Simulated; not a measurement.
Reactions of `O=C(O)[TeH]`.

Gas-phase electronic energies from the program, PBE0-D4/def2-TZVP geometries. CCSD(T)/CBS is the MP2 limit (def2-TZVPP, def2-QZVPP) plus CCSD(T) − MP2 in def2-TZVPP, frozen cores. This one scheme is used for every species. DFT in def2-TZVPP. B3LYP here is the variant with VWN-RPA as its local correlation; programs differ in this. Elements past krypton have def2 core potentials. For As, Ga, Ge, Te outer-core shells are correlated without core-valence functions, which leaves a few kJ/mol of doubt a bond. Scalar relativity is left out up to krypton. One conformer a species, not always the lowest.

| reaction | CCSD(T)/CBS(def2) (kJ/mol) |
| --- | --- |
| `O=C(O)[TeH]` + `[CH3][GaH][CH3]` → `[CH3][Ga]([CH3])[TeH]` + `O=CO` | -156 |
| `O=C(O)[TeH]` + CH₃SH → `SC[TeH]` + `O=CO` | 13 |
| `O=C(O)[TeH]` + `O[SiH2][SiH3]` → `O=C(O)O[SiH2][SiH3]` + H₂Te | -22 |
| `O=C(O)[TeH]` + `N[AsH2]` → `N[AsH][TeH]` + `O=CO` | ? |
| `O=C(O)[TeH]` + `[CH3][AlH][CH3]` → `[CH3][Al]([CH3])[TeH]` + `O=CO` | ? |
| `O=C(O)[TeH]` + GeH₄ → `[GeH3][TeH]` + `O=CO` | -86 |
| `O=C(O)[TeH]` + `C=C=O` → `O=C=C[TeH]` + `O=CO` | -1 |

Problem. Fill in the missing values. (Best estimate.)

Solution. Computed: `O=C(O)[TeH]` + `N[AsH2]` → `N[AsH][TeH]` + `O=CO`: -89.1 kJ/mol; `O=C(O)[TeH]` + `[CH3][AlH][CH3]` → `[CH3][Al]([CH3])[TeH]` + `O=CO`: -158.5 kJ/mol.

Largest T1 diagnostic: 0.016, for `C=C=O`.

Wall times of runs on species here (3 to 12 atoms): PBE0-D4/def2-TZVPP single point (17 runs), 0.25 to 4.3 s each on 2 to 4 threads, plus one NVIDIA H100 GPU for one of the runs; PBE0-D4/def2-TZVP vibrational analysis (16 runs), 1.5 s to 2.9 min each on 2 to 4 threads. They ran on various AMD EPYC, Arm Neoverse and Intel Xeon processors (where recorded). Some hosts and some GPUs were shared with other jobs. The program was a development build.
